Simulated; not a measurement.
Reaction (cleavage of the B–Si bond): `B[SiH2]CN` + `CSC=N` → `BN=CSC` + `NC[SiH3]`

Program: an electronic-structure code. Geometries: PBE0-D4/def2-TZVP. ΔE: electronic, gas phase. CBS: MP2 limit from def2 TZ/QZ plus the TZ coupled-cluster correction, frozen cores. DFT in def2-TZVPP. B3LYP here is the variant with VWN-RPA as its local correlation; programs differ in this. Each species was taken in one conformer, which may not be the lowest.

Is it downhill or uphill in electronic energy at CCSD(T)/CBS, and by how much? (An estimate is asked.)

The calculation gave: Downhill: ΔE = -141.4 kJ/mol.

What do these levels give: PBE0-D4, ωB97X-V, ωB97M-V, B2PLYP, PBE, B3LYP, HF/def2-TZVPP, MP2/def2-TZVPP, HF/def2-QZVPP, MP2/def2-QZVPP, SCS-MP2/def2-QZVPP, CCSD/CBS(def2)? (An estimate is asked.)

The program gave: PBE0-D4 -147.8, ωB97X-V -139.9, ωB97M-V -147.5, B2PLYP -152.9, PBE -153.3, B3LYP -155.6, HF/def2-TZVPP -133.1, MP2/def2-TZVPP -150.5, HF/def2-QZVPP -133.3, MP2/def2-QZVPP -150.2, SCS-MP2/def2-QZVPP -145.5, CCSD/CBS(def2) -138.0 kJ/mol.

Largest T1 diagnostic among the species: 0.015.

In def2-TZVPP, CCSD(T) changes the Hartree–Fock value by −8.9 kJ/mol (the triples alone add −3.4 kJ/mol) and MP2 changes it by −17.4 kJ/mol. From PBE to PBE0 (25 % exact exchange), in def2-TZVPP and without D4, ΔE moves by +6.2 kJ/mol.

Wall-clock times of runs on species here (9 to 12 atoms): PBE0-D4/def2-TZVPP single point (4 runs), 1.9 to 4.1 s each on 2 to 4 threads; PBE0-D4/def2-TZVP vibrational analysis (3 runs), 81 s to 3.7 min each on 2 threads. They ran on Arm Neoverse V1 or Arm Neoverse V2. The hosts were shared, and the program was a development build.
